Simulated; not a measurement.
The cluster SiC3. The state is a singlet with charge 0. Geometry PBE-D4/def2-TZVP.

```xyz
4

Si   -0.395    0.490   -0.445
C     0.521   -0.489    0.659
C     1.067   -0.097    1.755
C    -1.193    0.096   -1.969
```

At PBE-D4/def2-TZVP an occupied level of the charge 0 singlet lies above an empty one (by up to 0.18 eV), so this SCF solution is probably not the lowest. The geometry of the singlet was relaxed on an unsound state (an occupied level 0.18 eV above an empty one). Another isomer (singlet) lies 4.67 eV lower at PBE0-D4/def2-TZVP; other spin states weren't run for this one.

Q: Estimate the orbital energies around the gap (eV) with PBE-D4/def2-TZVP, r2SCAN-D4/def2-TZVP, r2SCANh-D4/def2-TZVP, PBE0-D4/def2-TZVP, BHLYP-D4/def2-TZVP.

A: 
```tsv
orbital	PBE-D4/def2-TZVP	r2SCAN-D4/def2-TZVP	r2SCANh-D4/def2-TZVP	PBE0-D4/def2-TZVP	BHLYP-D4/def2-TZVP
HOMO−5	-13.27	-13.81	-14.39	-14.93	-16.46
HOMO−4	-9.12	-9.43	-9.87	-10.32	-11.40
HOMO−3	-8.34	-8.60	-9.02	-9.48	-10.43
HOMO−2	-8.12	-8.36	-8.73	-9.15	-10.03
HOMO−1	-7.47	-7.67	-8.02	-8.45	-9.64
HOMO	-6.43	-6.70	-7.16	-7.67	-8.67
LUMO	-6.62	-6.61	-6.34	-5.90	-4.86
LUMO+1	-4.96	-4.87	-4.57	-4.16	-2.97
LUMO+2	-3.03	-2.92	-2.63	-2.26	-1.35
LUMO+3	-1.99	-1.64	-1.18	-0.72	0.51
LUMO+4	-0.47	-0.11	0.28	0.64	1.73
LUMO+5	0.43	0.89	1.17	1.28	2.11
```

Wall time of the runs with 4 atoms in the input: PBE-D4/def2-TZVP single point, 0.7 s; r2SCAN-D4/def2-TZVP single point, 1.4 s; r2SCANh-D4/def2-TZVP single point, 1.5 s; PBE0-D4/def2-TZVP single point, 1.6 s; BHLYP-D4/def2-TZVP single point, 1.6 s. They ran on 4 threads of Arm Neoverse V2. This isn't a like-for-like benchmark. The hosts were shared, and the program was a development build.
